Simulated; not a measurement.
Results at the PBE0-D4/def2-TZVP geometry: LUMO energy (PBE/def2-TZVPP) -2.60 eV; HOMO–LUMO gap (PBE0/def2-TZVPP) 5.58 eV; size of the dipole moment (PBE/def2-TZVPP) 2.65 D.

Each molecule was computed in one conformer, which needn't be the lowest.

Which molecule gave them?
A. `O[SiH2][BH][GeH3]`
B. `OC1=[C]([GaH2])B1Cl`
C. `CCC[TeH]`
D. `OCC[SiH2]O`

B. The others give `OCC[SiH2]O`: -0.31, 8.56, 3.44; `CCC[TeH]`: -1.37, 5.46, 1.49; `O[SiH2][BH][GeH3]`: -3.79, 4.89, 1.11.

Wall times of runs on species here: PBE0-D4/def2-TZVP vibrational analysis (2 runs), 94 s to 2.2 min each. They ran on 2 to 4 threads of AMD EPYC 7R13 or virtual AMD Turin, plus one NVIDIA H100 GPU for one of the runs. Shared hosts and GPUs; development build.
